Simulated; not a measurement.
Values are calculated unless marked as measured or tabulated.
Species: Ac. Configuration: [Rn] 6d1 7s2 (the NIST ground configuration). Level of theory: scalar-relativistic Kohn-Sham, PBEsol, spin-unpolarised, spherical densities, finite nucleus; Fermi nuclear charge, rms radius 5.6697 fm (a radial shooting solver on a logarithmic mesh with Libxc functionals).

Normalised radial functions P(r) = r R(r), r in bohr:

r              5s
0.001814   0.1876
0.002538   0.2227
0.003524   0.2535
0.004931   0.2728
0.0069     0.2655
0.009579   0.2146
0.0134     0.0998
0.01876   -0.0811
0.02604   -0.2837
0.03644   -0.4120
0.05099   -0.3066
0.07078    0.0825
0.09904    0.5238
0.1386     0.4566
0.1924    -0.2781
0.2692    -0.8398
0.3767    -0.1758
0.523      1.0566
0.7318     1.4066
1.024      0.7669
1.433      0.1931
1.989      0.0217
2.784      0.0008
3.895      0.0000
5.407      0.0000
7.567      0.0000
10.59      0.0000
14.7       0.0000
20.57      0.0000

5s: eigenvalue -262.43 eV, 4 radial nodes at r = 0.0163, 0.0669, 0.173, 0.395 bohr, <r> = 0.714 bohr, 90 % of the charge inside 1.01 bohr.

The run behind this took 0.24 s of wall time on one thread (processor not recorded).
